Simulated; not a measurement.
Basis sets compared for trans-PdMe2(CNMe)2 (C6H12N2Pd). Total charge 0; singlet. Geometry PBE-D4/def2-SVP. The program on 4 threads of Intel Xeon 6975P-C on a shared host; times are rough, and most runs start from earlier orbitals.

```
atom   x (Å)   y (Å)   z (Å)
 Pd1  -0.015   0.004   0.006
  C2   0.210  -1.380   1.630
  H3   1.159  -1.939   1.482
  H4  -0.623  -2.110   1.672
  H5   0.261  -0.858   2.607
  C6  -1.070  -1.288  -0.956
  N7  -1.716  -2.083  -1.551
  C8  -2.480  -3.030  -2.259
  H9  -2.112  -4.057  -2.057
 H10  -2.422  -2.842  -3.351
 H11  -3.544  -2.973  -1.950
 C12  -0.211   1.381  -1.628
 H13   0.655   1.237  -2.310
 H14  -0.209   2.433  -1.279
 H15  -1.142   1.210  -2.204
 C16   1.042   1.298   0.968
 N17   1.694   2.090   1.559
 C18   2.472   3.031   2.259
 H19   3.050   3.663   1.553
 H20   3.182   2.521   2.942
 H21   1.819   3.693   2.865
```

In the def2 sets Pd takes a core potential; there is no spin–orbit coupling.

Binding counts from free atoms (Pd singlet, C triplet, H doublet, N quartet) in the same basis, without a counterpoise term.

```tsv
level	functions	energy (Eh)	HOMO (eV)	LUMO (eV)	binding per atom (eV)	wall time
PBE-D4/def2-SVP	203	-472.5230	-4.22	-1.48	4.21	1.4 s
PBE-D4/def2-TZVP	360	-472.9409	-4.38	-1.62	4.18	3 s
r2SCAN-D4/def2-TZVP (with forces)	360	-473.1927	-4.52	-1.46	4.07	6 s
PBE0-D4/def2-SVP	203	-472.5058	-5.16	-0.63	4.09	2.4 s
PBE0-D4/def2-TZVP	360	-472.9160	-5.27	-0.74	4.05	6.5 s
```

(1) Estimate the rows for PBE-D4/def2-TZVPD, r2SCAN-D4/def2-TZVPD, PBE0-D4/def2-TZVPD.

Results:

(1) 
```
               level  functions  energy (Eh)  HOMO (eV)  LUMO (eV)  binding per atom (eV)  wall time
   PBE-D4/def2-TZVPD        444    -472.9427      -4.42      -1.66                   4.18      4.9 s
r2SCAN-D4/def2-TZVPD        444    -473.1940      -4.53      -1.49                   4.07        7 s
  PBE0-D4/def2-TZVPD        444    -472.9175      -5.29      -0.77                   4.05        9 s
```
